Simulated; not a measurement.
A made-up structure of CH2OSSi, closed shell:

```
6
angstrom
Si 0.3285 0.8120 -0.3198
C -0.0234 -0.4850 0.2109
O 0.1522 -1.0478 1.2989
S -0.1203 -1.8963 -0.3460
H -0.4077 0.8786 -1.6853
H 0.0707 1.7385 0.8412
```

It is relaxed with PBE-D4/def2-SVP and then PBE0-D4/def2-TZVP. Atoms count as bonded within 1.22 times the sum of their covalent radii (H–H: 0.88 Å). The end point is not checked to be a true minimum.

Q: Does its bonding change? (A judgement: the text doesn't fix the answer.)

A: Computed: No: no bond forms or breaks.

Where it ends: The first stage lowers the energy by 4.46 eV in 11 steps. It ends as CH₂OSSi ([SiH2][C]1[O][S]1):
```
6
angstrom
Si 0.3013 1.0099 -0.3633
C -0.0187 -0.6043 0.2379
O 0.1470 -1.3729 1.3086
S -0.1036 -2.2748 -0.1850
H -0.3829 1.1936 -1.6610
H 0.0569 2.0486 0.6629
```

Labels in which every atom is bracketed show which atoms are joined, not bond orders.

For scale, one of the runs: PBE0-D4/def2-TZVP relaxation, 148 basis functions, launched by `dft run in.yaml --threads 2 --pin off --events-out ev --progress --plain --max-ram 4352MiB`. The run took about 24 s on 2 CPU threads of an Arm Neoverse V2 (shared host).
